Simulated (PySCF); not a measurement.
## Relatives of 1-pentyne: ionisation energy (adiabatic, 0 K with zero-point energy, eV)

Level of theory: ωB97X-D3(BJ)/ma-def2-TZVP single points in PySCF, grid level 2; every species was optimised with PBE0-D3(BJ)/def2-SVP. ωB97X-D3(BJ) is ωB97X-V with D3(BJ) in place of VV10. Zero-point energies come from unscaled PBE0-D3(BJ)/def2-SVP harmonic frequencies.

Starting point: 1-pentyne, `C#CCCC` (C5H8), 9.81.

```tsv
molecule	value	change
2-hexyne, CC#CCCC (C6H10)	9.11	-0.70
3-bromopropyne, C#CCBr (C3H3Br)	10.41	0.59
C#CCCl (C3H3Cl)	10.50	0.68
C#CCF (C3H3F)	10.64	0.82
```

Gas phase, one low conformer a species, no spin-orbit coupling; the best conformer of a species may have been missed, which can turn small differences round.

Problem. How does the value change on going from the starting point to 1-butyne, `C#CCC` (C4H6)?

Solution. It rises by 0.13 to 9.94.

Differences come from unrounded values, so a last digit can differ from that of the printed terms.

Timing: 6 timed runs behind this (inputs of 7 to 16 atoms) needed 2.2 to 29 min of wall time each (median 8.9 min), on one thread of various AMD EPYC, Arm Neoverse and Intel Xeon processors. The hosts were shared, so the times are rough.
